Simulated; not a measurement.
Results of a calculation; reference values are marked as such.
Effect of the nuclear size on neutral darmstadtium, [Rn] 5f14 6d9 7s1. Level of theory: Dirac Kohn-Sham, relativistic LDA (MacDonald-Vosko exchange, VWN5 correlation), spin-unpolarised, spherical densities, finite nucleus; open shells are shared between the two j in proportion to 2j + 1; Fermi nuclear charge, rms radius 6.05 fm (a radial shooting solver on a logarithmic mesh with Libxc functionals). The rms radius is varied about that value; shifts are against it.

| rms radius (fm) | total energy shift (eV) | density at nucleus (e/bohr^3) | 1s1/2 shift (meV) | 2s1/2 shift (meV) | 6s1/2 shift (meV) | 6p1/2 shift (meV) | 7s1/2 shift (meV) | 6d5/2 shift (meV) | 7p1/2 (empty) shift (meV) |
|---|---|---|---|---|---|---|---|---|---|
| 4.9991 | -704 | 3.375e+07 | -252000 | -52200 | -252 | -32.5 | -25.9 | 4.82 | -0.757 |
| 5.6043 | -301 | 3.052e+07 | -108000 | -22400 | -108 | -14.0 | -11.1 | 2.07 | -0.326 |
| 6.0522 | 0 | 2.852e+07 | 0.000 | 0.000 | 0.000 | 0.000 | 0.000 | 0.000 | 0.000 |
| 6.6272 | 391 | 2.632e+07 | 140000 | 29000 | 140 | 18.2 | 14.3 | -2.68 | 0.428 |
| 7.0569 | 686 | 2.489e+07 | 245000 | 50800 | 245 | 32.0 | 25.1 | -4.70 | 0.754 |

Slopes of the eigenvalues against <r^2> in GHz/fm^2, as finite differences over the two radii next to the reference (eigenvalue slopes, not the field-shift constants of lines): 1s1/2 4790000, 2s1/2 992000, 6s1/2 4790, 6p1/2 621, 7s1/2 491, 6d5/2 -91.7, 7p1/2 (empty) 14.6.

Run times: 5 timed runs behind this took 0.25 s of wall time each, on one thread (processor not recorded).
